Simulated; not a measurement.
Values are calculated unless marked as measured or tabulated.
All-electron atom: the neon ion Ne4+ in [He] 2s2 2p1 3d1 (not the ground configuration).

Level of theory: Dirac Kohn-Sham, PBE, spin-unpolarised, spherical densities, finite nucleus; open shells fill j = l - 1/2 first; Fermi nuclear charge, rms radius 3.0055 fm (a radial shooting solver on a logarithmic mesh with Libxc functionals).

Energy parts (hartree):
| part | energy |
|---|---|
| total | -117.54091 |
| kinetic | 117.70286 |
| electron-nucleus | -257.94783 |
| Hartree | 31.54556 |
| exchange-correlation | -8.84150 |

Orbitals (lengths in bohr, moments of r in powers of bohr; r(90%) holds 90 % of the orbital's charge):
orbital  occ.  eigenvalue (hartree)  r(90%)
1s1/2       2             -35.96840   0.281
2s1/2       2              -5.33359    1.14
2p1/2       1              -4.58675    1.10
2p3/2       0              -4.57952    1.10
3d3/2       1              -1.26942    2.96
3d5/2       0              -1.26921    2.96

The highest occupied level is 3d3/2 at -34.543 eV. The configuration is held as typed, so some empty levels lie below it. The density falls to 0.001 e/bohr^3 at r = 3.16 bohr. The electron density at the nucleus is 666.7 e/bohr^3. Summed over all electrons, <r^2> = 6.204 bohr^2, which gives a Langevin (diamagnetic) susceptibility term of -4.91 x 10^-6 cm^3/mol.

Time and hardware: the run behind this took 0.07 s (wall time) on one thread (processor not recorded).
